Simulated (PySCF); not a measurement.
Computed vibrations of [Tb(CO3)]+

[Tb(CO3)]+ (singlet in the valence; each metal's 4f electrons, 8 of them, lie in its core potential, out of spins and levels). PySCF 2.14.0, RKS PBE0, Tb lcecp-1-SVP with ECP54, O def2-SVP, C def2-SVP; non-relativistic Hamiltonian with scalar-relativistic core potentials where named; density fitting; no spin-orbit coupling. Central differences of gradients.

```xyz
5

Tb    0.0000    0.0000   -0.6555
O     1.0994    0.0000    1.0346
O    -1.0994    0.0000    1.0346
C     0.0000    0.0000    1.8687
O     0.0000    0.0000    3.0418
```

Run from Python with OMP_NUM_THREADS=2. Where DIIS fails, smearing, a level shift and second-order steps follow.
It took 40 s on 2 threads of Arm Neoverse V1, with other jobs on the host.

(1) What are the harmonic wavenumbers and infrared intensities?

(2) Is this a minimum?

An lcecp potential fixes the number of 4f electrons, so in runs with it no electron can move into or out of that shell.

Answers

(1) Modes are labelled in C2v; negative numbers are unstable modes, those under 60 cm⁻¹ near the noise; a finer grid moves soft modes by up to 10 cm⁻¹.
```
cm⁻¹  km/mol  symmetry
 132     7.2        b1
 364     1.8        b2
 401    31.0        a1
 636     4.1        b2
 797    32.9        b1
 817   114.0        a1
 942   118.6        a1
1022   236.8        b2
2018   568.2        a1
```

(2) Yes. Ideal gas at 298.15 K and 1 bar: S = 322.9 J/(mol K), Cp = 66.7 J/(mol K), H − H(0 K) = 14.4 kJ/mol (rigid rotor, harmonic modes, spin degeneracy alone, that of the 4f electrons in the core included).
